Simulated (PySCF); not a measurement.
Species: C2H8AlSb.
Numbering: `[CH2:1]=[CH:2][AlH2-:3][SbH3+:4]` (hydrogens: H5, H6 on C1; H7 on C2; H8, H9 on Al3; H10, H11, H12 on Sb4)
Bond orders are those of one Lewis drawing.

Method: PBE0-D3(BJ)/def2-SVP geometry optimisation, gas phase, def2 core potentials past Kr (PySCF 2.14.0); density fitting, grid level 1; the optimiser is geomeTRIC in internal coordinates, started from a GFN2-xTB structure with every atom displaced at random (about 0.01 Å).

Geometry at step 2:
```
atom  x, y, z in Å
C1      2.0482    0.6177    0.1582
C2      1.5814   -0.6046    0.4564
Al3     0.0461   -1.4476   -0.4570
Sb4    -1.8472    0.6315   -0.0145
H5      2.9342    1.0285    0.6603
H6      1.5892    1.2743   -0.5960
H7      2.1639   -1.1438    1.2192
H8     -0.0367   -1.3624   -2.0527
H9     -0.8321   -2.5623    0.2789
H10    -1.5804    2.2654    0.3765
H11    -2.9271    0.3833    1.2778
H12    -3.0997    0.8916   -1.1399
```

Q: Give the atomic forces at this geometry.

A: 
```json
{"atom": "C1", "Fx (eV/Å)": "0.096", "Fy (eV/Å)": "-0.012", "Fz (eV/Å)": "0.106"}
{"atom": "C2", "Fx (eV/Å)": "0.010", "Fy (eV/Å)": "-0.037", "Fz (eV/Å)": "-0.139"}
{"atom": "Al3", "Fx (eV/Å)": "0.098", "Fy (eV/Å)": "0.046", "Fz (eV/Å)": "-0.062"}
{"atom": "Sb4", "Fx (eV/Å)": "-0.301", "Fy (eV/Å)": "-0.010", "Fz (eV/Å)": "0.132"}
{"atom": "H5", "Fx (eV/Å)": "-0.006", "Fy (eV/Å)": "0.102", "Fz (eV/Å)": "-0.054"}
{"atom": "H6", "Fx (eV/Å)": "-0.003", "Fy (eV/Å)": "-0.067", "Fz (eV/Å)": "0.026"}
{"atom": "H7", "Fx (eV/Å)": "-0.097", "Fy (eV/Å)": "-0.031", "Fz (eV/Å)": "0.045"}
{"atom": "H8", "Fx (eV/Å)": "0.016", "Fy (eV/Å)": "-0.004", "Fz (eV/Å)": "-0.004"}
{"atom": "H9", "Fx (eV/Å)": "0.008", "Fy (eV/Å)": "-0.009", "Fz (eV/Å)": "0.039"}
{"atom": "H10", "Fx (eV/Å)": "0.066", "Fy (eV/Å)": "-0.008", "Fz (eV/Å)": "-0.104"}
{"atom": "H11", "Fx (eV/Å)": "0.045", "Fy (eV/Å)": "-0.035", "Fz (eV/Å)": "0.035"}
{"atom": "H12", "Fx (eV/Å)": "0.068", "Fy (eV/Å)": "0.064", "Fz (eV/Å)": "-0.022"}
```

The largest, 0.33 eV/Å, acts on Sb4; the rms over all components is 0.079 eV/Å. The forces sum to zero within rounding, as they must for an isolated molecule in no field.

Q: Give the force on Sb4 in Eh/bohr and in nN.

A: 0.329 eV/Å ÷ 51.422 = 0.00639 Eh/bohr, and 0.329 eV/Å × 1.602 = 0.53 nN.

Q: How far is this geometry from the end of the optimisation?

A: 0.093 eV above it, and 0.582 Å rms away after alignment. The bonds farthest from their final lengths, with half the difference of the two atoms' forces along the bond (positive lengthens):

```csv
bond,now (Å),final (Å),force along bond (eV/Å)
Al3–Sb4,2.847,2.863,+0.13
C2–Al3,1.975,1.968,-0.07
C1–H6,1.100,1.098,+0.03
Sb4–H11,1.702,1.701,-0.14
Sb4–H10,1.701,1.700,0.00
```

The angle farthest from its final value is Al3–Sb4–H10, 129.3° against 118.1°.

The cost below is that of the whole optimisation. The run took 91 s on one thread, Intel Xeon Platinum 8488C (x86_64), no GPU (shared host), and the process peaked at 0.47 GiB of memory.
